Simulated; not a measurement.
All-electron atom: Mc in [Rn] 5f14 6d10 7s1 7p4 (a chosen configuration; the ground configuration is not known). All-electron calculation, scalar-relativistic Kohn-Sham, PBE, spin-polarised, spherical densities, finite nucleus; open shells are filled with parallel spins first (spin-orbit coupling, left out, can overturn this in heavy ions); Fermi nuclear charge, rms radius 6.1 fm (estimated from 0.836 A^(1/3) + 0.57 fm). Program: a radial shooting solver on a logarithmic mesh with Libxc functionals.

Local quantities along the radius. ELF = 1/(1 + alpha^2) is the electron localisation function; alpha = (tau - tau_W)/tau_unif compares the Pauli kinetic energy density with that of the uniform gas (summed over spins); -r V(r) is the screened charge that the Kohn-Sham potential of spin up presents (atomic units); 4 pi r^2 rho is in e/bohr; r v_xc is r times the local exchange-correlation potential of spin up (hartree bohr). tau is taken from the large components.

r (bohr)     ELF    alpha  -r V(r)  4 pi r^2 rho   r v_xc
0.0009719  1.000  0.01705    114.1         78.71  -0.2245
0.001141   1.000  0.01995    113.9         90.52  -0.2409
0.001338   0.999  0.02364    113.7         103.3  -0.2589
0.001583   0.999  0.02872    113.5         117.4  -0.2795
0.001858   0.999  0.03518    113.2         131.3  -0.3007
0.00218    0.998  0.04394    112.9         145.0  -0.3232
0.002559   0.997  0.05612    112.6         158.0  -0.3466
0.003003   0.995  0.07350    112.2         169.4  -0.3703
0.003524   0.990  0.09896    111.7         178.4  -0.3939
0.004135   0.981   0.1373    111.1         184.1  -0.4166
0.004853   0.963   0.1966    110.5         185.8  -0.4375
0.005695   0.923   0.2896    109.8         183.2  -0.4560
0.006683   0.841   0.4355    109.0         176.8  -0.4716
0.007842   0.699   0.6556    108.0         167.9  -0.4844
0.009203   0.525   0.9515    107.0         158.9  -0.4951
0.0108     0.388    1.256    105.8         153.0  -0.5051
0.01267    0.333    1.415    104.4         153.7  -0.5215
0.01487    0.366    1.315    102.9         163.6  -0.5599
0.01745    0.477    1.047    101.2         182.6  -0.6262
0.02065    0.625   0.7753    99.20         208.5  -0.7095
0.02423    0.725   0.6164    97.06         231.2  -0.7836
0.02843    0.758   0.5652    94.66         243.2  -0.8409
0.03337    0.717   0.6289    92.01         238.9  -0.8746
0.03916    0.587   0.8393    89.09         220.5  -0.8836
0.04595    0.418    1.179    85.89         199.8  -0.8790
0.05392    0.347    1.371    82.41         192.1  -0.8964
0.06328    0.430    1.150    78.69         205.5  -0.9893
0.07426    0.595   0.8244    74.71         230.4   -1.123
0.08714    0.690   0.6699    70.46         243.6   -1.221
0.1023     0.651   0.7315    65.96         228.2   -1.249
0.12       0.476    1.049    61.26         193.2   -1.213
0.1408     0.343    1.384    56.40         168.6   -1.184
0.1653     0.433    1.145    51.51         173.4   -1.300
0.1939     0.628   0.7695    46.61         189.9   -1.466
0.2276     0.701   0.6537    41.75         182.7   -1.539
0.2692     0.590   0.8338    36.80         140.5   -1.464
0.3159     0.352    1.356    32.24         97.26   -1.312
0.3708     0.319    1.460    27.91         79.49   -1.282
0.4351     0.539   0.9247    23.87         81.69   -1.450
0.5106     0.652   0.7314    20.02         80.58   -1.549
0.5992     0.593   0.8277    16.47         66.94   -1.525
0.7031     0.475    1.051    13.36         49.23   -1.434
0.8251     0.433    1.145    10.71         36.18   -1.365
0.9683     0.501   0.9972    8.491         28.11   -1.346
1.136      0.571   0.8667    6.649         21.81   -1.324
1.333      0.557   0.8910    5.144         15.84   -1.270
1.565      0.481    1.038    3.954         10.68   -1.196
1.836      0.408    1.205    3.043         6.926   -1.128
2.155      0.388    1.257    2.359         4.524   -1.077
2.529      0.428    1.155    1.850         3.039   -1.036
2.968      0.498    1.004    1.466         2.048  -0.9868
3.511      0.540   0.9223    1.152         1.280  -0.9041
4.12       0.502   0.9967   0.8972        0.7311  -0.7804
4.835      0.372    1.299   0.6871        0.3603  -0.6392
5.673      0.197    2.020   0.5566        0.1498  -0.5399
6.658      0.068    3.708   0.4703       0.05131  -0.4655
7.813      0.015    8.084   0.3578       0.01392  -0.3567
9.169      0.002    21.13   0.2291      0.002881  -0.2289
10.76      0.000    66.50   0.1257     0.0004419  -0.1257

On this mesh the ELF has minima near r = 0.013, 0.054, 0.14, 0.37, 0.83, 2.2 bohr, which separate the shells, and maxima near 0.028 (0.76), 0.087 (0.69), 0.23 (0.70), 0.51 (0.65), 1.1 (0.57), 3.5 (0.54).

Timing: the run behind this took 0.51 s of wall time on one thread (processor not recorded).
